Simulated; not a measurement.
Nudged elastic band run: CH₅Cl₃Si

Input:

```yaml
crystal:
  periodic: [false, false, false]
  atoms:
    - { symbol: Si, position_ang: [-0.404068, 1.286654, -1.814559] }
    - { symbol: Cl, position_ang: [1.363017, 1.859858, -0.958709] }
    - { symbol: Cl, position_ang: [-0.274718, -0.67176, -2.390503] }
    - { symbol: Cl, position_ang: [-1.916664, 1.49513, -0.453388] }
    - { symbol: H, position_ang: [-0.676143, 2.121822, -2.978768] }
    - { symbol: H, position_ang: [1.199713, -1.249783, 1.000694] }
    - { symbol: C, position_ang: [0.381984, -1.218997, 1.71995] }
    - { symbol: H, position_ang: [-0.535041, -1.558775, 1.239391] }
    - { symbol: H, position_ang: [0.248483, -0.196548, 2.071907] }
    - { symbol: H, position_ang: [0.613437, -1.8677, 2.563986] }
basis:
  gaussian: { orbitals: def2-SVP }
hamiltonian:
  xc: hf
neb:
  order_check: false
  images: 5
  f_tol: 0.05
  max_iterations: 60
  final_atoms:
    - { symbol: Si, position_ang: [-0.96601004, 0.3839722, -0.62549508] }
    - { symbol: Cl, position_ang: [3.22239912, -0.07804343, -0.58948694] }
    - { symbol: Cl, position_ang: [-0.71691294, -0.83066971, -2.2789337] }
    - { symbol: Cl, position_ang: [-2.9362879, 1.018224, -0.56581185] }
    - { symbol: H, position_ang: [-0.1284114, 1.57379204, -0.80831641] }
    - { symbol: H, position_ang: [3.6275019, 0.80688696, 0.22887494] }
    - { symbol: C, position_ang: [-0.58399523, -0.57272724, 0.92298324] }
    - { symbol: H, position_ang: [-1.22122401, -1.45567977, 0.99345566] }
    - { symbol: H, position_ang: [-0.75600159, 0.04819138, 1.80489106] }
    - { symbol: H, position_ang: [0.45894208, -0.89404544, 0.91784007] }
  initial_path:
    images:
      - { positions_ang: [[-0.404068, 1.286654, -1.814559], [1.363017, 1.859858, -0.958709], [-0.274718, -0.67176, -2.390503], [-1.916664, 1.49513, -0.453388], [-0.676143, 2.121822, -2.978768], [1.199713, -1.249783, 1.000694], [0.381984, -1.218997, 1.71995], [-0.535041, -1.558775, 1.239391], [0.248483, -0.196548, 2.071907], [0.613437, -1.8677, 2.563986]] }
      - { positions_ang: [[-0.38954465, 1.00430879, -1.50078979], [1.613075, 1.49543293, -0.93568403], [-0.22247121, -0.76387372, -2.36080383], [-2.09191818, 1.112213, -0.51414185], [-0.54952228, 2.04163231, -2.30184852], [1.19540279, -0.84118257, 0.79003131], [0.27526004, -0.97254908, 1.49756046], [-0.69135683, -1.22720979, 1.24082769], [0.30801857, -0.10238885, 2.01841314], [0.55305673, -1.74648202, 2.06643642]] }
      - { positions_ang: [[-0.37502131, 0.72196359, -1.18702058], [1.863133, 1.13100786, -0.91265905], [-0.17022441, -0.85598743, -2.33110467], [-2.26717235, 0.729296, -0.5748957], [-0.42290155, 1.96144261, -1.62492903], [1.19109259, -0.43258214, 0.57936861], [0.16853608, -0.72610116, 1.27517092], [-0.84767266, -0.89564459, 1.24226438], [0.36755415, -0.0082297, 1.96491928], [0.49267647, -1.62526404, 1.56888685]] }
      - { positions_ang: [[-0.36049796, 0.43961838, -0.87325138], [2.113191, 0.7665828, -0.88963408], [-0.11797762, -0.94810115, -2.3014055], [-2.44242653, 0.346379, -0.63564956], [-0.29628083, 1.88125292, -0.94800955], [1.18678238, -0.02398171, 0.36870592], [0.06181212, -0.47965325, 1.05278138], [-1.0039885, -0.56407938, 1.24370107], [0.42708972, 0.08592945, 1.91142542], [0.4322962, -1.50404606, 1.07133727]] }
      - { positions_ang: [[-0.56233532, 0.42106965, -0.79066595], [2.48292704, 0.48504072, -0.78958503], [-0.31762272, -0.90895734, -2.2939149], [-2.60704698, 0.57032733, -0.61237032], [-0.24032435, 1.77876596, -0.90144517], [2.00035555, 0.25297451, 0.32209559], [-0.153457, -0.51067791, 1.00951533], [-1.07640033, -0.86127951, 1.16028594], [0.03272595, 0.07335009, 1.87591397], [0.44117816, -1.30071252, 1.02017154]] }
      - { positions_ang: [[-0.76417268, 0.40252092, -0.70808051], [2.85266308, 0.20349864, -0.68953598], [-0.51726783, -0.86981352, -2.2864243], [-2.77166744, 0.79427567, -0.58909108], [-0.18436787, 1.676279, -0.85488079], [2.81392873, 0.52993074, 0.27548527], [-0.36872612, -0.54170257, 0.96624929], [-1.14881217, -1.15847964, 1.0768708], [-0.36163782, 0.06077074, 1.84040251], [0.45006012, -1.09737898, 0.96900581]] }
      - { positions_ang: [[-0.96601004, 0.3839722, -0.62549508], [3.22239912, -0.07804343, -0.58948694], [-0.71691294, -0.83066971, -2.2789337], [-2.9362879, 1.018224, -0.56581185], [-0.1284114, 1.57379204, -0.80831641], [3.6275019, 0.80688696, 0.22887494], [-0.58399523, -0.57272724, 0.92298324], [-1.22122401, -1.45567977, 0.99345566], [-0.75600159, 0.04819138, 1.80489106], [0.45894208, -0.89404544, 0.91784007]] }
```

Command:

```bash
$ dft run input.yaml --threads 2 --pin off --max-ram 3072MiB --backend cpu --events-out ev --progress --plain --runs-dir out
```

Output, in part (warnings, iteration lines, the closing report on the highest movable image, with atoms numbered from 0):

```
NEB end point (image 0): max|allowed force component| = 1.555e-2 eV/Å (the criterion of neb.relax_end_points is 1.000e-2)
NEB end point (image 6): max|allowed force component| = 1.564e-2 eV/Å (the criterion of neb.relax_end_points is 1.000e-2)
NEB iter   1: max|band force component| = 1.795e1 eV/Å  barrier→ = 4.4598 eV  barrier← = 3.5516 eV  Δτ_max = 0.2000 Å  (234 SCF iters)
NEB iter   2: max|band force component| = 6.048e0 eV/Å  barrier→ = 4.0988 eV  barrier← = 3.1906 eV  Δτ_max = 0.2000 Å  (159 SCF iters)
NEB iter   3: max|band force component| = 2.024e0 eV/Å  barrier→ = 4.1486 eV  barrier← = 3.2404 eV  Δτ_max = 0.1943 Å  (159 SCF iters)
NEB iter   4: max|band force component| = 5.809e-1 eV/Å  barrier→ = 4.0712 eV  barrier← = 3.1630 eV  Δτ_max = 0.2000 Å  (158 SCF iters)
NEB iter   5: max|band force component| = 3.949e-1 eV/Å  barrier→ = 4.0642 eV  barrier← = 3.1560 eV  CI = image 3  Δτ_max = 0.1954 Å  (157 SCF iters)
NEB iter   6: max|band force component| = 5.251e-1 eV/Å  barrier→ = 4.0266 eV  barrier← = 3.1184 eV  CI = image 3  Δτ_max = 0.1001 Å  (158 SCF iters)
NEB iter   7: max|band force component| = 6.207e-1 eV/Å  barrier→ = 3.9906 eV  barrier← = 3.0824 eV  CI = image 3  Δτ_max = 0.1001 Å  (148 SCF iters)
NEB iter   8: max|band force component| = 4.591e-1 eV/Å  barrier→ = 3.9478 eV  barrier← = 3.0396 eV  CI = image 3  Δτ_max = 0.1990 Å  (157 SCF iters)
NEB iter   9: max|band force component| = 4.640e-1 eV/Å  barrier→ = 3.9072 eV  barrier← = 2.9990 eV  CI = image 3  Δτ_max = 0.1988 Å  (155 SCF iters)
NEB iter  10: max|band force component| = 4.749e-1 eV/Å  barrier→ = 3.8872 eV  barrier← = 2.9791 eV  CI = image 3  Δτ_max = 0.1005 Å  (156 SCF iters)
NEB iter  11: max|band force component| = 3.062e-1 eV/Å  barrier→ = 3.8549 eV  barrier← = 2.9467 eV  CI = image 3  Δτ_max = 0.0999 Å  (158 SCF iters)
NEB iter  12: max|band force component| = 2.441e-1 eV/Å  barrier→ = 3.8433 eV  barrier← = 2.9351 eV  CI = image 3  Δτ_max = 0.0998 Å  (154 SCF iters)
NEB iter  13: max|band force component| = 2.061e-1 eV/Å  barrier→ = 3.8342 eV  barrier← = 2.9260 eV  CI = image 3  Δτ_max = 0.0761 Å  (154 SCF iters)
NEB iter  14: max|band force component| = 1.663e-1 eV/Å  barrier→ = 3.8314 eV  barrier← = 2.9232 eV  CI = image 3  Δτ_max = 0.0695 Å  (155 SCF iters)
NEB iter  15: max|band force component| = 1.211e-1 eV/Å  barrier→ = 3.8306 eV  barrier← = 2.9224 eV  CI = image 3  Δτ_max = 0.0576 Å  (158 SCF iters)
NEB iter  16: max|band force component| = 1.090e-1 eV/Å  barrier→ = 3.8300 eV  barrier← = 2.9218 eV  CI = image 3  Δτ_max = 0.0378 Å  (141 SCF iters)
NEB iter  17: max|band force component| = 6.754e-2 eV/Å  barrier→ = 3.8297 eV  barrier← = 2.9215 eV  CI = image 3  Δτ_max = 0.0154 Å  (138 SCF iters)
NEB iter  18: max|band force component| = 2.995e-2 eV/Å  barrier→ = 3.8297 eV  barrier← = 2.9215 eV  CI = image 3  Δτ_max = 0.0000 Å  (302 SCF iters)
Total energy: -46468.11021028 eV, -1707.6715530114 hartree
Atom 0 at    -0.396275     0.491703    -0.815875 Å, force     0.023507     0.000685     0.008113 eV/Å
Atom 1 at     2.244616     0.413204    -0.879972 Å, force     0.012524     0.004160     0.000836 eV/Å
Atom 2 at    -0.434338    -0.860874    -2.333135 Å, force    -0.014933     0.003758     0.004765 eV/Å
Atom 3 at    -2.411201     0.617979    -0.256450 Å, force     0.002606    -0.005167    -0.006920 eV/Å
Atom 4 at    -0.055357     1.888185    -0.969312 Å, force    -0.004916    -0.008046     0.000736 eV/Å
Atom 5 at     0.946754    -0.105854     0.230130 Å, force    -0.028475    -0.000229    -0.000830 eV/Å
Atom 6 at     0.075644    -0.480803     1.022267 Å, force     0.015984     0.005262    -0.011306 eV/Å
Atom 7 at    -0.590338    -1.313113     0.813591 Å, force     0.000527     0.002638     0.003983 eV/Å
Atom 8 at    -0.356172     0.246449     1.702583 Å, force    -0.002318    -0.003043     0.001149 eV/Å
Atom 9 at     0.976666    -0.896975     1.486174 Å, force    -0.004506    -0.000017    -0.000526 eV/Å
Dipole moment:    -0.495453    -0.169783     0.645937 e Å
```

The run converged. Neighbouring images differ by up to 2.4 eV, so the band resolves the path poorly. A vibrational analysis at the climbing image gives one clearly imaginary mode, 735i cm⁻¹: a first-order saddle point. The orbitals stay closed-shell, which can raise the energy where a bond breaks towards radicals; this wasn't checked here.

Final band (atoms are numbered from 1 in the order of the input):

| image | path coordinate (Å) | energy (kcal/mol) | Si1–Cl2 (Å) | H6–C7 (Å) | Si1–C7 (Å) |
| --- | --- | --- | --- | --- | --- |
| 0 | 0.00 | 0.0 | 2.05 | 1.09 | 4.40 |
| 1 | 1.52 | 3.3 | 2.05 | 1.08 | 3.94 |
| 2 | 3.03 | 36.4 | 2.12 | 1.07 | 3.09 |
| 3 | 4.55 | 88.3 | 2.64 | 1.24 | 2.13 |
| 4 | 5.78 | 32.3 | 3.36 | 2.24 | 1.89 |
| 5 | 7.01 | 22.4 | 3.89 | 3.21 | 1.86 |
| 6 | 8.23 | 20.9 | 4.21 | 4.49 | 1.86 |

The run took 2.3 min on 2 threads of Arm Neoverse V2, with other jobs on the host, peak memory 0.25 GiB.
